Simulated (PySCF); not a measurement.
## At⁶⁷⁺ (astatine, charge +67): Hartree-Fock from Schrödinger to Dirac-Coulomb-Breit

Occupied: 1s1/2, 2s1/2, 2p1/2, 2p3/2, 3s1/2, 3p1/2, 3p3/2. Hartree-Fock calculated with PySCF 2.14 in an even-tempered Gaussian basis (16 s from 10 bohr⁻², ratio 2.7; 14 p from 12 bohr⁻², ratio 2.7), Gaussian nucleus throughout. NR is non-relativistic, sf-X2C the spin-free one-electron X2C Hamiltonian, X2C adds the bare one-electron spin-orbit term, X2C-SNSO screens it by Boettger's factors, DC is four-component Dirac-Coulomb, and the Gaunt and Breit terms are added at first order (total energies over the DC spinors, levels after relaxing the spinors in that mean field). QED terms are absent. Levels marked empty are virtual spinors of this ion; the basis has s and p functions only, so 3d, which can lie below the n = 4 levels, is absent.

| Hamiltonian | E (hartree) |
| --- | --- |
| NR | -16184.8731 |
| sf-X2C | -17705.9693 |
| X2C | -17755.2472 |
| X2C-SNSO | -17752.7023 |
| DC | -17763.1617 |
| DC+Gaunt | -17736.4407 |
| DC+Breit | -17738.9931 |

| level (eV) | NR | sf-X2C | X2C | X2C-SNSO | DC | DC+Gaunt | DC+Breit |
| --- | --- | --- | --- | --- | --- | --- | --- |
| 1s1/2 | -91145.5 | -101779.5 | -101732.5 | -101735.0 | -101880.1 | -101478.6 | -101508.3 |
| 2s1/2 | -19910.5 | -22943.0 | -22929.2 | -22929.9 | -22952.2 | -22904.9 | -22908.8 |
| 2p1/2 | -19420.0 | -20351.2 | -22334.1 | -22275.4 | -22291.9 | -22215.5 | -22222.4 |
| 2p3/2 | -19420.0 | -20351.2 | -19612.0 | -19628.3 | -19644.4 | -19595.5 | -19602.5 |
| 3s1/2 | -8071.2 | -8997.5 | -8993.4 | -8993.6 | -8999.1 | -8987.5 | -8988.8 |
| 3p1/2 | -7862.7 | -8227.5 | -8744.3 | -8729.3 | -8733.7 | -8714.6 | -8716.9 |
| 3p3/2 | -7862.7 | -8227.5 | -8030.0 | -8034.4 | -8038.1 | -8025.7 | -8027.9 |
| 4s1/2 (empty) | -4219.9 | -4576.5 | -4575.5 | -4575.6 | -4577.5 | -4573.0 | -4573.7 |
| 4p1/2 (empty) | -4136.6 | -4295.7 | -4487.8 | -4482.2 | -4483.9 | -4476.7 | -4477.7 |
| 4p3/2 (empty) | -4136.6 | -4295.7 | -4222.7 | -4224.3 | -4225.6 | -4220.9 | -4221.9 |

**Question.** How large are the two-electron picture-change error of X2C and the Breit correction in the total energy?

**Answer.** X2C-1e lies 7.9146 hartree above Dirac-Coulomb; Gaunt adds 26.7210 and the full Breit term 24.1687 hartree.

```tsv
interval (eV)	X2C	X2C-SNSO	DC	DC+Gaunt	DC+Breit
2p3/2 − 2p1/2	2722	2647	2647	2620	2620
3p3/2 − 3p1/2	714.3	694.8	695.5	689.0	688.9
4p3/2 − 4p1/2	265.1	257.9	258.3	255.8	255.8
```

Weight of the small component: 1s1/2 0.106, 2s1/2 0.0251, 2p1/2 0.0250, 2p3/2 0.0219, 3s1/2 0.00958, 3p1/2 0.00947, 3p3/2 0.00863, 4s1/2 0.00452, 4p1/2 0.00461, 4p3/2 0.00418.

Koopmans' value for the highest occupied level at DC+Breit: 8027.9 eV, against an ionisation energy of 8030 ± 40 eV (theoretical estimate listed by NIST; NIST Atomic Spectra Database, ionization energies); the former lacks relaxation, correlation, QED and recoil.

The whole ladder took 130 s of wall time on 1 thread of Neoverse-N1 (shared host), launched as `OMP_NUM_THREADS=1 python relrun2.py TASK.json OUT` (a driver that calls PySCF for each Hamiltonian).
